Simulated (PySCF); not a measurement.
Se(SH)(GeH3) (GeH4SSe), SMILES S[Se][GeH3]. Atoms are numbered in the order given.

```xyz
7

Se    -0.4982     0.1575     0.9011
S     -1.7639     0.9334    -0.7855
H     -1.2331     2.1926    -0.8287
Ge     1.2934    -0.6284    -0.4696
H      2.3317    -1.2741     0.4888
H      0.7503    -1.6706    -1.4780
H      1.9226     0.5722    -1.2224
```
Charge 0, spin multiplicity 1.

Geometry: PBE-D3(BJ)/def2-SVP. This is a generated structure with no PubChem entry under its InChIKey; it may be hypothetical. Other conformers were not sampled.

Method: PBE/def2-TZVPD run with PySCF.

Atomic charges (e):

```tsv
atom	IAO	meta-Löwdin
Se1	-0.09	-0.07
S2	-0.16	?
H3	0.11	0.11
Ge4	0.32	?
H5	-0.06	?
H6	-0.06	?
H7	-0.06	?
```

Question: Complete the blanks. (An estimate is asked for; the answer gives what the named calculation found.)

Answer: 
- S2, meta-Löwdin: -0.17
- Ge4, meta-Löwdin: 0.24
- H5, meta-Löwdin: -0.04
- H6, meta-Löwdin: -0.03
- H7, meta-Löwdin: -0.04
